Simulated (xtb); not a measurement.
HO$_{3}$S, charge -1, singlet, from a rough starting geometry (a state made from the parent by changing its charge); GFN2-xTB in xtb 6.7.1.

xtb was given this input:
```
$ xtb mol.xyz --gfn 2 --chrg -1 --opt vtight --json

# file mol.xyz
5

O     -0.62772308     1.26632466     0.04795468
S     -0.53553722    -0.11008778    -0.46959803
O     -1.47309426    -1.07056354     0.26316498
O      1.16542575    -0.52557915    -0.03943199
H      1.50891278     0.41441679     0.16417797
```

Q: Predict the main parts of the log of this xtb run.

A: 
```
   ID    Z sym.   atoms
    1    8 O      1, 3, 4
    2   16 S      2
    3    1 H      5

           -------------------------------------------------
          |                Calculation Setup                |
           -------------------------------------------------

           -------------------------------------------------
          |                 G F N 2 - x T B                 |
           -------------------------------------------------

          ...................................................
          :                      SETUP                      :
          :.................................................:
          :  # basis functions                  23          :
          :  # atomic orbitals                  22          :
          :  # shells                           10          :
          :  # electrons                        26          :
          :  max. iterations                   250          :
          :  Hamiltonian                  GFN2-xTB          :
          :  restarted?                      false          :
          :  GBSA solvation                  false          :
          :  PC potential                    false          :
          :  electronic temp.          300.0000000     K    :
          :  accuracy                    1.0000000          :
          :  -> integral cutoff          0.2500000E+02      :
          :  -> integral neglect         0.1000000E-07      :
          :  -> SCF convergence          0.1000000E-05 Eh   :
          :  -> wf. convergence          0.1000000E-03 e    :
          :  Broyden damping             0.4000000          :
          :  net charge                         -1          :
          :  unpaired electrons                  0          :
          ...................................................

 iter      E             dE          RMSdq      gap      omega  full diag
   1    -16.2101405 -0.162101E+02  0.995E+00    6.05       0.0  T
   2    -16.2243884 -0.142479E-01  0.505E+00    5.59       1.0  T
   3    -16.2260592 -0.167076E-02  0.123E+00    5.36       1.0  T
   4    -16.2262874 -0.228213E-03  0.424E-01    5.40       1.0  T
   5    -16.2263209 -0.335074E-04  0.144E-01    5.43       1.0  T
   6    -16.2263245 -0.354776E-05  0.547E-02    5.43       1.0  T
   7    -16.2263250 -0.534943E-06  0.135E-02    5.43       3.3  T
   8    -16.2263250 -0.408262E-07  0.373E-03    5.43      12.0  T
   9    -16.2263250 -0.234952E-08  0.207E-03    5.43      21.6  T
  10    -16.2263250 -0.229376E-08  0.355E-04    5.43     125.9  T
  11    -16.2263250 -0.344293E-10  0.127E-04    5.43     352.5  T

   *** convergence criteria satisfied after 11 iterations ***

         :::::::::::::::::::::::::::::::::::::::::::::::::::::
         ::                     SUMMARY                     ::
         :::::::::::::::::::::::::::::::::::::::::::::::::::::
         :: total energy             -16.188986438443 Eh    ::
         :: gradient norm              0.088597055339 Eh/a0 ::
         :: HOMO-LUMO gap              5.430340238502 eV    ::
         ::.................................................::
         :: SCC energy               -16.226324915267 Eh    ::
         :: -> isotropic ES            0.236197276342 Eh    ::
         :: -> anisotropic ES         -0.010192528042 Eh    ::
         :: -> anisotropic XC         -0.001043325676 Eh    ::
         :: -> dispersion             -0.002830075756 Eh    ::
         :: repulsion energy           0.037338476823 Eh    ::
         :: add. restraining           0.000000000000 Eh    ::
         :: total charge              -1.000000000000 e     ::
         :::::::::::::::::::::::::::::::::::::::::::::::::::::

      -----------------------------------------------------------
     |                   =====================                   |
     |                        A N C O P T                        |
     |                   =====================                   |
     |               Approximate Normal Coordinate               |
     |                Rational Function Optimizer                |
      -----------------------------------------------------------
      -----------------------------------------------------------
     |                   =====================                   |
     |                        A N C O P T                        |
     |                   =====================                   |
     |               Approximate Normal Coordinate               |
     |                Rational Function Optimizer                |
      -----------------------------------------------------------

          ...................................................
          :                      SETUP                      :
          :.................................................:
          :   optimization level         verytight          :
          :   max. optcycles                   200          :
          :   ANC micro-cycles                  20          :
          :   degrees of freedom                 9          :
          :.................................................:
          :   RF solver                   davidson          :
          :   write xtbopt.log                true          :
          :   linear?                        false          :
          :   energy convergence         0.1000000E-06 Eh   :
          :   grad. convergence          0.2000000E-03 Eh/α :
          :   maxmium RF displ.          1.0000000          :
          :   Hlow (freq-cutoff)         0.1000000E-01      :
          :   Hmax (freq-cutoff)         5.0000000          :
          :   S6 in model hess.         20.0000000          :
          ...................................................

generating ANC from exact Hessian ...
Using Lindh-Hessian (1995)
 Shifting diagonal of input Hessian by    0.0000000000000000
 Lowest  eigenvalues of input Hessian
    0.000000    0.000000    0.000000    0.000000    0.000000    0.000000
[...]
 * total energy  :   -16.1952036 Eh     change       -0.2617809E-03 Eh
 * total energy  :   -16.1952651 Eh     change       -0.6148353E-04 Eh
 * total energy  :   -16.1952786 Eh     change       -0.1348902E-04 Eh
 * total energy  :   -16.1953189 Eh     change       -0.4028892E-04 Eh
 * total energy  :   -16.1953348 Eh     change       -0.1591797E-04 Eh
 * total energy  :   -16.1953519 Eh     change       -0.1714558E-04 Eh
 * total energy  :   -16.1953695 Eh     change       -0.1759137E-04 Eh
 * total energy  :   -16.1953780 Eh     change       -0.8454031E-05 Eh
 * total energy  :   -16.1953814 Eh     change       -0.3389265E-05 Eh
 * total energy  :   -16.1953831 Eh     change       -0.1771297E-05 Eh
 * total energy  :   -16.1953840 Eh     change       -0.9144509E-06 Eh
 * total energy  :   -16.1953842 Eh     change       -0.1320697E-06 Eh
 * total energy  :   -16.1953842 Eh     change       -0.4492551E-07 Eh
   *** GEOMETRY OPTIMIZATION CONVERGED AFTER 16 ITERATIONS ***
[...]
          :  -> integral neglect         0.1000000E-07      :
          :  -> SCF convergence          0.1000000E-05 Eh   :
          :  -> wf. convergence          0.1000000E-03 e    :
          :  Broyden damping             0.4000000          :
          :  net charge                         -1          :
          :  unpaired electrons                  0          :
          ...................................................

 iter      E             dE          RMSdq      gap      omega  full diag
   1    -16.2446185 -0.162446E+02  0.200E-05    5.43       0.0  T
   2    -16.2446185 -0.120792E-12  0.124E-05    5.43    3613.3  T
   3    -16.2446185 -0.568434E-13  0.492E-06    5.43    9083.5  T

   *** convergence criteria satisfied after 3 iterations ***

         :::::::::::::::::::::::::::::::::::::::::::::::::::::
         ::                     SUMMARY                     ::
         :::::::::::::::::::::::::::::::::::::::::::::::::::::
         :: total energy             -16.195384226070 Eh    ::
         :: gradient norm              0.000080553783 Eh/a0 ::
         :: HOMO-LUMO gap              5.426657478701 eV    ::
         ::.................................................::
         :: SCC energy               -16.244618408358 Eh    ::
         :: -> isotropic ES            0.236411856356 Eh    ::
         :: -> anisotropic ES         -0.010673812124 Eh    ::
         :: -> anisotropic XC         -0.001723414859 Eh    ::
         :: -> dispersion             -0.002842808232 Eh    ::
         :: repulsion energy           0.049234182288 Eh    ::
         :: add. restraining           0.000000000000 Eh    ::
         :: total charge              -1.000000000000 e     ::
         :::::::::::::::::::::::::::::::::::::::::::::::::::::

           -------------------------------------------------
          |                Property Printout                |
           -------------------------------------------------

    * Orbital Energies and Occupations

         #    Occupation            Energy/Eh            Energy/eV
      -------------------------------------------------------------
         1        2.0000           -0.5370921             -14.6150
         2        2.0000           -0.4742153             -12.9041
         3        2.0000           -0.4390019             -11.9458
         4        2.0000           -0.4056370             -11.0379
         5        2.0000           -0.3462712              -9.4225
         6        2.0000           -0.3120363              -8.4909
         7        2.0000           -0.2915603              -7.9338
         8        2.0000           -0.2788595              -7.5882
         9        2.0000           -0.2432916              -6.6203
        10        2.0000           -0.2148070              -5.8452
        11        2.0000           -0.2100928              -5.7169
        12        2.0000           -0.1937817              -5.2731
        13        2.0000           -0.1719367              -4.6786 (HOMO)
        14                          0.0274893               0.7480 (LUMO)
        15                          0.1231997               3.3524
        16                          0.1606850               4.3725
        17                          0.3085594               8.3963
        18                          0.3428456               9.3293
        19                          0.3749390              10.2026
        20                          0.3865504              10.5186
        21                          0.8849952              24.0819
        22                          1.2527835              34.0900
      -------------------------------------------------------------
                  HL-Gap            0.1994260 Eh            5.4267 eV
             Fermi-level           -0.0722237 Eh           -1.9653 eV

     #   Z          covCN         q      C6AA      α(0)
     1   8 O        0.859    -0.647    27.292     7.004
     2  16 S        2.555     0.644   117.536    18.247
     3   8 O        0.859    -0.625    26.729     6.932
     4   8 O        1.638    -0.628    25.841     6.862
     5   1 H        0.809     0.255     0.872     1.466

 Mol. C6AA /au·bohr⁶  :        732.812275
 Mol. C8AA /au·bohr⁸  :      21797.304671
 Mol. α(0) /au        :         40.510578

Wiberg/Mayer (AO) data.
largest (>0.10) Wiberg bond orders for each atom

 ---------------------------------------------------------------------------
     #   Z sym  total        # sym  WBO       # sym  WBO       # sym  WBO
 ---------------------------------------------------------------------------
     1   8 O    1.885 --     2 S    1.705     3 O    0.111
     2  16 S    4.294 --     3 O    1.746     1 O    1.705     4 O    0.835
     3   8 O    1.923 --     2 S    1.746     1 O    0.111
     4   8 O    1.884 --     5 H    0.921     2 S    0.835
     5   1 H    0.935 --     4 O    0.921
 ---------------------------------------------------------------------------

Topologies differ in total number of bonds
Writing topology from bond orders to xtbtopo.mol

molecular dipole:
                 x           y           z       tot (Debye)
 q only:        0.994       0.223      -0.645
   full:        1.208       0.339      -0.238       3.247
molecular quadrupole (traceless):
                xx          xy          yy          xz          yz          zz
 q only:       -2.191       0.940      -4.213       3.822       1.267       6.404
  q+dip:       -2.096       1.266      -4.635       3.620       1.323       6.731
   full:       -1.573       1.223      -4.564       3.912       1.388       6.136

optimized geometry written to: xtbopt.xyz

           -------------------------------------------------
          | TOTAL ENERGY              -16.195384226070 Eh   |
          | GRADIENT NORM               0.000080553783 Eh/α |
          | HOMO-LUMO GAP               5.426657478701 eV   |
           -------------------------------------------------

normal termination of xtb
```
